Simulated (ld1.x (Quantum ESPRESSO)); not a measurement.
**Scattering properties, ultrasoft potential for Sb (Z = 51)**

ld1.x (Quantum ESPRESSO) 7.5 input, shortened:

```
&input
   title='Sb', zed=51., rel=1, dft='PBESOL', iswitch=3,
   config='[Kr] 4d10 4f-2 5s2 5p3'
 /
 &inputp
   pseudotype=3, tm=.true., lloc=-1, rcloc=1.50,
   nlcc=.false.,
   which_augfun='PSQ', rmatch_augfun=1.30
 /
8
5S  1  0   2.00   0.00  1.65  2.05  0.0
5S  1  0   0.00  -0.60  1.65  2.05  0.0
5P  2  1   3.00   0.00  2.00  2.25  0.0
5P  2  1   0.00   0.90  2.00  2.25  0.0
4D  3  2  10.00   0.00  1.50  1.90  0.0
4D  3  2   0.00  -0.90  1.50  1.90  0.0
4F  4  3  -2.00  -0.10  1.55  2.05  0.0
4F  4  3  -2.00   1.55  1.55  2.05  0.0
 &test
   configts(1)='4d10 5s2 5p3'
 /
```

The phase is arctan(r·u′/u) with u = r·R(r), unwrapped; energies in Ry, scanned from -4 to 5 Ry. A pole is an energy at which the radial function vanishes at the test radius. The pseudo phase is shifted by a multiple of π to meet the all-electron one at the reference energy, and phase errors are pseudo minus all-electron; the curves can meet again beyond the range given. Levels narrower than the energy grid can be missing from the lists of poles.

| channel | radius (bohr) | reference energy (Ry) | poles, all-electron | poles, pseudo | unbroken range about the reference energy with phases within 0.05 rad | phase error 1 Ry above the reference energy (rad) |
| --- | --- | --- | --- | --- | --- | --- |
| s | 2.46 | -0.95 | 0.64 | 0.64 | below 4.2 | -0.000 |
| p | 2.46 | -0.36 | 2.05 | 2.04, 3.45 | below 3.2 | +0.000 |
| d | 2.46 | -2.46 | -2.38, 4.54 | -2.38, 2.18 | below 0.5 | -0.000 |
| f | 2.46 | -0.10 | 2.73 | 2.74 | below 4.1 | +0.000 |

Note: ghost state, extra bound levels that the all-electron valence spectrum of the same l lacks: s at -77.1 eV (d not tested). A true bound ghost makes a file unfit for plane-wave use. Its overlap operator is not positive definite in a basis up to 400 Ry (lowest eigenvalue d -0.04), so the file is unfit for use: the generalised eigenproblem breaks down once the basis is large enough, and its test numbers describe a broken file.

Phases in the p channel:

```tsv
E (Ry)	all-electron	pseudo
-4.00	1.337	1.336
-3.76	1.327	1.326
-3.52	1.316	1.315
-3.28	1.303	1.302
-3.04	1.288	1.287
-2.80	1.270	1.270
-2.56	1.249	1.248
-2.32	1.223	1.223
-2.08	1.191	1.191
-1.84	1.150	1.149
-1.60	1.095	1.095
-1.36	1.018	1.018
-1.12	0.904	0.903
-0.88	0.722	0.722
-0.64	0.417	0.417
-0.40	-0.057	-0.057
-0.16	-0.567	-0.567
0.08	-0.925	-0.925
0.32	-1.140	-1.140
0.56	-1.272	-1.272
0.80	-1.360	-1.360
1.04	-1.423	-1.423
1.28	-1.471	-1.471
1.52	-1.508	-1.508
1.76	-1.539	-1.540
2.00	-1.566	-1.567
2.24	-1.589	-1.591
2.48	-1.611	-1.613
2.72	-1.631	-1.636
2.96	-1.650	-1.661
3.20	-1.670	-1.705
3.44	-1.689	-4.693
3.68	-1.710	-4.812
3.92	-1.733	-4.843
4.16	-1.757	-4.869
4.40	-1.786	-4.896
4.64	-1.819	-4.925
4.88	-1.861	-4.959
```

The calculation behind this took 5.2 s on one thread (processor not recorded).
